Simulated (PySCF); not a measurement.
Heteroatom series: benzo-fused heterole. All species are isolated molecules in the gas phase. Strings in code marks are SMILES.

Computed with ωB97X-D3(BJ)/def2-TZVP // PBE0-D3(BJ)/def2-SVP in PySCF 2.14.0. All candidates: neutral, multiplicity 1. Excitations are Tamm–Dancoff values on a coarser integration grid. The basis has no diffuse functions, so Rydberg states are missing or too high.

```
Item                                       Result
---------------------------------------  --------
HOMO–LUMO gap                             7.99 eV
hole reorganisation energy (four-point)  0.351 eV
S1 excitation (TDA)                       3.07 eV
```

### Question
Say which member has these values.
A. `Cn1ccc2ccccc21`
B. `B1C=Cc2ccccc21`
C. `c1ccc2[nH]ccc2c1`
D. `C1=Cc2ccccc2C1`

### Answer
B, `B1C=Cc2ccccc21`. The others give `C1=Cc2ccccc2C1`: 9.71 eV, 0.351 eV, 5.19 eV; `c1ccc2[nH]ccc2c1`: 9.64 eV, 0.383 eV, 5.21 eV; `Cn1ccc2ccccc21`: 9.50 eV, 0.383 eV, 5.13 eV
